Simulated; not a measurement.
A nudged elastic band was laid between two geometries of AlCl2H3OSi + H2 (10 atoms, charge 0, multiplicity 1).

Computed with an electronic-structure code, RKS PBE-D4/def2-SVP.

| Item | Value |
| --- | --- |
| movable images | 7 |
| climbing image | yes |
| spring | 5.0 eV/Å² |
| optimiser | quadratic models (default) |
| start path | through a guess of the saddle point |
| force threshold | 0.03 eV/Å |
| iteration limit | 60 |
| end points | relaxed |

Image 0:

```xyz
10
Properties=species:S:1:pos:R:3
Al -0.340 -0.235 0.323
Cl -0.446 -0.507 2.409
O 1.061 -0.684 -0.516
Si 2.388 -1.351 -1.264
H 1.966 -2.482 -2.163
H 3.079 -0.299 -2.090
H 3.355 -1.877 -0.238
Cl -2.086 0.223 -0.753
H 0.167 1.956 0.228
H 0.321 1.795 0.973
```

Image 8:

```xyz
10
Properties=species:S:1:pos:R:3
Al -0.149 0.565 -0.377
Cl -0.078 -0.096 2.214
O 1.325 -0.180 -0.834
Si 2.373 -1.372 -1.321
H 1.634 -2.548 -1.906
H 3.317 -0.831 -2.361
H 3.183 -1.858 -0.146
Cl -1.962 -0.410 -0.897
H -0.158 2.110 -0.018
H -0.020 1.159 2.557
```

Q: Which bonds break or form, and what moves?

A: Bonds broken: Al1–Cl2, H9–H10. Bonds formed: Al1–H9, Cl2–H10. AlCl2H3OSi + H2 becomes AlCl2H5OSi.

Q: What energy profile does the band end with?

A: It converged. The highest image is number 6 of 0 to 8, 1.21 eV above the first end and 0.09 eV above the last; the last end lies 1.12 eV above the first. A vibrational analysis at the climbing image gives one clearly imaginary mode, 293i cm⁻¹: a first-order saddle point. The orbitals stay closed-shell, which can raise the energy where a bond breaks towards radicals; this wasn't checked here.

| image | path coordinate (Å) | energy (eV) | Al1–Cl2 (Å) | H9–H10 (Å) | Al1–H9 (Å) |
| --- | --- | --- | --- | --- | --- |
| 0 | 0.00 | 0.00 | 2.11 | 0.78 | 2.25 |
| 1 | 0.38 | 0.00 | 2.11 | 0.78 | 2.23 |
| 2 | 0.76 | 0.02 | 2.11 | 0.78 | 2.21 |
| 3 | 1.14 | 0.08 | 2.12 | 0.78 | 2.16 |
| 4 | 1.52 | 0.34 | 2.17 | 0.82 | 1.97 |
| 5 | 1.89 | 0.96 | 2.31 | 1.02 | 1.76 |
| 6 | 2.27 | 1.21 | 2.50 | 1.42 | 1.64 |
| 7 | 2.87 | 1.16 | 2.64 | 2.14 | 1.59 |
| 8 | 3.47 | 1.12 | 2.67 | 2.75 | 1.59 |

Q: What is the geometry of the highest image?

A: 
```xyz
10
Properties=species:S:1:pos:R:3
Al -0.148 0.383 -0.137
Cl -0.153 0.042 2.342
O 1.313 -0.280 -0.708
Si 2.400 -1.384 -1.318
H 1.687 -2.485 -2.058
H 3.342 -0.691 -2.264
H 3.197 -1.992 -0.194
Cl -2.022 -0.254 -0.865
H -0.067 1.920 0.424
H -0.084 1.278 1.687
```

Q: What are the harmonic wavenumbers there?

A: 293i, 21, 31, 43, 97, 154, 213, 430, 456, 533, 615, 705, 710, 844, 917, 919, 939, 962, 1093, 1641, 1961, 2156, 2159, 2167 cm⁻¹.

The run took 3.4 min on 4 threads of Arm Neoverse V1, with other jobs on the host, peak memory 0.17 GiB.
